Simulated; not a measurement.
Trial structure: WH5, start shape: square pyramidal.

```xyz
6

W      0.0000     0.0000    -0.0522
H      0.0000     0.0000     1.8088
H      1.8203     0.0000    -0.4391
H      0.0000     1.8203    -0.4391
H     -1.8203     0.0000    -0.4391
H      0.0000    -1.8203    -0.4391
```
Charge 0, spin multiplicity 2.

**Question.** What does the optimisation end at, by PBE/def2-TZVP with def2 ECPs, unrestricted?

**Answer.** After 6 energy evaluations the energy has fallen by 49.6 kcal/mol and the intended bonds are there, in a shape that is five-coordinate with largest angles of 122° and 122°. The end point (C4v): saddle of order 2, 233i, 233i cm⁻¹. The lowest imaginary mode moves mainly H4, H6. The symmetry of the start probably held the run here.
Pushed off the saddle, the structure relaxes by a further 1.26 kcal/mol and now the bonds are those of the previous point, in a shape that is five-coordinate with largest angles of 122° and 121° (now against before: sorted bond angles differing by up to 28°). The end point (C2v): minimum.

Final distances W1–H2 1.722 Å, W1–H3 1.683 Å, W1–H4 1.695 Å, W1–H5 1.722 Å, W1–H6 1.695 Å; angles at W1 61, 61, 105, 105, 105, 105, 117, 121, 121, 122°.

At the end point <S²> = 0.76. Spin–orbit coupling is left out, which matters for heavy atoms. The multiplicity was held at 2; other spin states were not compared, and one may lie lower. Bonds are judged by distance (1.2 times the sum of covalent radii, 1.32 for bridging hydrogen, 1.5 where pieces are held stiffly; atoms across a flat four-ring of two O, N, S or halogen bridges, and doubly bridged s-block atoms, are not joined).
